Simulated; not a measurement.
Q: Species: Md LXXVII. Configuration: [Ar] 3d7. Method: Dirac Kohn-Sham, exchange-only PBE, spin-unpolarised, spherical densities, finite nucleus; open shells fill j = l - 1/2 first; Fermi nuclear charge, rms radius 5.89 fm (estimated from 0.836 A^(1/3) + 0.57 fm); computed with a radial shooting solver on a logarithmic mesh with Libxc functionals. Some entries of the table are withheld. Estimate them.

orbital,occ.,eigenvalue (hartree),<r^2> (bohr^2),<r> (bohr)
1s1/2,2,-5575.496,0.0001989,0.01181
2s1/2,2,-1250.990,0.002859,0.04848
2p1/2,2,-1220.505,(1),0.03861
2p3/2,4,-992.2679,(2),0.05002
3s1/2,2,-466.0841,0.01764,0.1237
3p1/2,2,(3),(4),(5)
3p3/2,4,(6),(7),(8)
3d3/2,4,(9),0.01507,(10)
3d5/2,3,(11),0.01637,(12)

A: 
(1) 2p1/2 <r^2> (bohr^2): 0.001917
(2) 2p3/2 <r^2> (bohr^2): 0.003049
(3) 3p1/2 eigenvalue (hartree): -452.9390
(4) 3p1/2 <r^2> (bohr^2): 0.01554
(5) 3p1/2 <r> (bohr): 0.1150
(6) 3p3/2 eigenvalue (hartree): -395.0168
(7) 3p3/2 <r^2> (bohr^2): 0.02068
(8) 3p3/2 <r> (bohr): 0.1334
(9) 3d3/2 eigenvalue (hartree): -376.0633
(10) 3d3/2 <r> (bohr): 0.1137
(11) 3d5/2 eigenvalue (hartree): -364.6151
(12) 3d5/2 <r> (bohr): 0.1190

The run behind this needed 0.09 s of wall time on one thread (processor not recorded).
